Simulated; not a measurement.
All-electron atom: Eu+ in [Xe] 4f7 5d1 (not the ground configuration).

All-electron calculation, scalar-relativistic Kohn-Sham, BP86, spin-polarised, spherical densities, finite nucleus; open shells are filled with parallel spins first (spin-orbit coupling, left out, can overturn this in heavy ions); Fermi nuclear charge, rms radius 5.1115 fm. Program: a radial shooting solver on a logarithmic mesh with Libxc functionals.

Energy parts (eV):
total: -295104.76
kinetic: 316109.08
electron-nucleus: -718997.72
Hartree: 114420.53
exchange-correlation: -6636.65

Orbitals (lengths in bohr, moments of r in powers of bohr):
orbital  occ.  eigenvalue (eV)      <r^4>
1s up       1        -48373.32  1.225e-06
1s down     1        -48373.32  1.225e-06
2s up       1        -7946.268  0.0001961
2s down     1        -7946.211  0.0001960
2p up       3        -7080.967  0.0001459
2p down     3        -7080.927  0.0001459
3s up       1        -1752.155   0.007653
3s down     1        -1749.916   0.007627
3p up       3        -1482.773   0.008016
3p down     3        -1480.546   0.007982
3d up       5        -1122.118   0.006440
3d down     5        -1120.397   0.006400
4s up       1        -352.8171     0.1904
4s down     1        -347.3524     0.1904
4p up       3        -264.2127     0.2502
4p down     3        -258.7655     0.2505
4d up       5        -140.7313     0.4030
4d down     5        -135.3174     0.4072
4f up       7          -8.5572      5.633
4f down     0          -3.8694      20.15
5s up       1         -50.1166      6.841
5s down     1         -46.8598      7.298
5p up       3         -29.1222      14.41
5p down     3         -26.5340      15.81
5d up       1          -6.4709      195.4
6s up       0          -8.0803      426.4
6p up       0          -4.8955       1268

The highest occupied level is 5d up at -6.471 eV. The configuration is held as typed, so some empty levels lie below it. The density falls to 0.001 e/bohr^3 at r = 4.04 bohr.

The calculation behind this needed 0.28 s of wall time on one thread (processor not recorded).
